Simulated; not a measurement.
Reactions of C₂H₆Se, SMILES `CC[SeH]`.

Isolated molecules relaxed with PBE0-D4/def2-TZVP; ΔE leaves out vibrations. CCSD(T)/CBS is the MP2 limit (def2-TZVPP, def2-QZVPP) plus CCSD(T) − MP2 in def2-TZVPP, frozen cores. This one scheme is used for every species, atoms too. Functionals use def2-TZVPP. Open shells (•) are unrestricted, without spin–orbit coupling. Spin–orbit coupling would lower the free atoms: a little for Cl. Bonds to Se are less sure, by a few kJ/mol each and by 10 to 20 or more in all where they break to atoms, as the def2 sets lack core-valence functions. Scalar relativity is left out up to krypton. One conformer a species, not always the lowest. Close contacts that the SMILES don't draw, and that count in the energies: Se···B 2.35 Å in `CBC[SeH]`.

| reaction | CCSD(T)/CBS(def2) (kJ/mol) |
| --- | --- |
| `CC[SeH]` + `N=CO` → `N=COC[SeH]` + CH₄ | 55 |
| `CC[SeH]` + `C[Si](O)(F)F` → `CCO[Si](C)(F)F` + H₂Se | ? |
| `CC[SeH]` + `OBCl` → `CCOBCl` + H₂Se | 39 |
| `CC[SeH]` + acetylene → `C#CC[SeH]` + CH₄ | -17 |
| `CC[SeH]` + `[CH3]`• → `CC[Se]`• + CH₄ | -117 |
| `CC[SeH]` + `C=NC` → `C=NC[SeH]` + ethane | ? |
| `CC[SeH]` + `C#CF` → `FC#C[SeH]` + ethane | 6 |
| `CC[SeH]` + `CC1CO1` → `C[C@@H]1O[C@H]1C` + `C[SeH]` | ? |
| `CC[SeH]` + `CBC` → `CBC[SeH]` + ethane | -21 |
| `CC[SeH]` + Cl• → `CC[Se]`• + HCl | -95 |

Task: Fill in the missing values. (An estimate is asked.)

Result: Computed: `CC[SeH]` + `C[Si](O)(F)F` → `CCO[Si](C)(F)F` + H₂Se: +40.8 kJ/mol; `CC[SeH]` + `C=NC` → `C=NC[SeH]` + ethane: +2.0 kJ/mol; `CC[SeH]` + `CC1CO1` → `C[C@@H]1O[C@H]1C` + `C[SeH]`: -15.6 kJ/mol.

Largest T1 diagnostic: 0.014, for `N=CO`.

Wall-clock times of runs on species here (2 to 15 atoms): PBE0-D4/def2-TZVPP single point (24 runs), 0.2 to 8.5 s each on 2 to 4 threads, plus one NVIDIA H100 GPU for one of the runs; PBE0-D4/def2-TZVP vibrational analysis (21 runs), 1.5 s to 3.2 min each on 2 to 4 threads. They ran on various AMD EPYC, Arm Neoverse and Intel Xeon processors (where recorded). Some hosts and some GPUs were shared with other jobs. The program was a development build.
